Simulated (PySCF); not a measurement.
**Property card for `FC1=CC[C@@H]1C(F)=C(F)F`**

Species: C6H4F4.
Cartesian coordinates in Å at the PBE0-D3(BJ)/def2-SVP level; atoms count from 1:
```xyz
14
C6H4F4 angstrom
F     -1.0767    2.3258    0.4973
C     -1.1195    1.0865    0.0624
C     -2.0991    0.2070   -0.1566
C     -1.1116   -0.8564   -0.5876
C      0.0235    0.2085   -0.3712
C      1.0672   -0.1169    0.6265
F      0.6273   -0.4898    1.8320
C      2.3839   -0.0820    0.4176
F      2.9229    0.2677   -0.7277
F      3.2848   -0.3916    1.3124
H     -3.1847    0.2299   -0.0726
H     -1.0286   -1.7182    0.0926
H     -1.1962   -1.2157   -1.6257
H      0.5009    0.5275   -1.3098
```

Some functional groups and rings: C=C double bond, C–F bond and cyclobutene ring.

PBE0-D3(BJ)/def2-SVP geometry optimisation, gas phase (PySCF):

```yaml
Point_group: C1
Rotational_constants_A_B_C: 2.363, 0.781, 0.770 GHz
```

**CAM-B3LYP/def2-SVPD ground state and vertical TDDFT (core frozen in the response) (PySCF)**

```yaml
Dipole_moment: 2.42 D
HOMO_energy: -8.75 eV
LUMO_energy: 0.92 eV
HOMO–LUMO_gap: 9.67 eV
Lowest_singlet_excitation: 6.49 eV (191 nm, f = 0.008)
Strongest_line_among_the_6_lowest_singlet_transitions: S2 at 7.02 eV (177 nm, f = 0.142)
Static_isotropic_polarisability: 71.4 au
Electronic_spatial_extent_⟨r²⟩_about_the_centre_of_nuclear_charge: 1493 bohr²
```

Monoisotopic mass (most abundant isotopes): 152.0249 u.

S1 lies 3.18 eV below the HOMO–LUMO gap; its leading configuration is HOMO→LUMO, weight 0.78. The polarisability is 10.58 Å³ as a volume (1 au = 0.148185 Å³), or 0.94 au for each of the 76 electrons. The rotational constants make it an asymmetric top with κ = (2B − A − C)/(A − C) = -0.99, nearer the prolate limit (−1).

One conformer stands for the species.

Wall times with 14 atoms in the input: TDDFT CAM-B3LYP/def2-SVPD, 64 s; PBE0-D3(BJ)/def2-SVP geometry optimisation, 90 s. They ran on one thread of Arm Neoverse V2. The times give a sense of scale, and aren't a controlled comparison. The hosts were shared with other jobs, which can slow a run.
